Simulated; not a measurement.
Stepwise reaction of `N#[C][Ge]([F])([F])[Cl]` with hydrogen chloride, as a gas-phase model of exchange steps in deposition or etching. ΔE in kJ/mol; ΔG adds harmonic PBE0-D4 terms to CCSD(T)/CBS, at 1 bar.

Computed with an electronic-structure code on PBE0-D4/def2-TZVP structures; ΔE is electronic, products minus reactants. CBS: MP2 limit from def2 TZ/QZ plus the TZ coupled-cluster correction, frozen cores. This one scheme is used for every species. Functionals use def2-TZVPP. B3LYP here is the variant with VWN-RPA as its local correlation; programs differ in this. For Ge outer-core shells are correlated without core-valence functions, which leaves a few kJ/mol of doubt a bond. Scalar relativity is left out up to krypton.

```csv
step,reaction,PBE-D4,B3LYP-D4,ωB97M-V,CCSD(T)/CBS,ΔG(400 K)
1,`N#[C][Ge]([F])([F])[Cl]` + HCl → `N#[C][Ge]([F])([Cl])[Cl]` + H–F,-13.5,-9.5,-8.6,-12.9,-7.0
2,`N#[C][Ge]([F])([Cl])[Cl]` + HCl → `N#[C][Ge]([Cl])([Cl])[Cl]` + H–F,-13.0,-9.5,-8.4,-13.6,-3.8
```

(1) By hand: ΔE of the 2 steps together at CCSD(T)/CBS.

## Answers

(1) (-12.9) + (-13.6) = -26.5 kJ/mol, or -13.2 kJ/mol a step.

In ΔE the steps differ by no more than 0.7 kJ/mol. All are downhill at CCSD(T)/CBS. ΔG lies between -7.0 and -3.8 kJ/mol a step. PBE-D4 differs from CCSD(T)/CBS by -0.6 to 0.6 kJ/mol a step. Isolated molecules leave out the surface, adducts and barriers. Largest T1 diagnostic: 0.013.

Wall times of runs on species here (2 to 6 atoms): PBE-D4/def2-TZVPP single point (5 runs), 0.2 to 3 s each; PBE0-D4/def2-TZVP vibrational analysis (5 runs), 1.2 s to 2.1 min each. They ran on 2 to 4 threads of Arm Neoverse V2 or Intel Xeon 6975P-C (where recorded). Some hosts were shared, so the times are rough. The program was a development build.
